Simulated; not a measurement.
Results at the PBE0-D4/def2-TZVP geometry: LUMO energy (PBE0/def2-TZVPP) -1.37 eV; LUMO energy (B3LYP/def2-TZVPP) -1.60 eV; LUMO energy (ωB97M-V/def2-TZVPP) 0.64 eV.

Each molecule was computed in one conformer, which needn't be the lowest.

Q: Which molecule gave them?
A. `[OH][Zr]([OH])([OH])[Br]`
B. `[CH3][Zr]([CH3])([CH3])[CH3]`
C. `C[N](C)[Zr]([F])([F])[I]`
D. `CC[O][Zr]([OH])([Cl])[O]C`

A: C. The others give `CC[O][Zr]([OH])([Cl])[O]C`: -0.13, -0.39, 0.78; `[CH3][Zr]([CH3])([CH3])[CH3]`: -0.69, -0.96, 0.93; `[OH][Zr]([OH])([OH])[Br]`: -0.31, -0.59, 0.56.

B3LYP here is the variant with VWN-RPA as its local correlation; programs differ in this.

Wall times of runs on species here: PBE0-D4/def2-TZVP vibrational analysis (2 runs), 2.8 to 3.8 min each. They ran on 2 to 4 threads of AMD EPYC 7R13 or Arm Neoverse V1, plus one NVIDIA H100 GPU for one of the runs. Shared hosts and GPUs; development build.
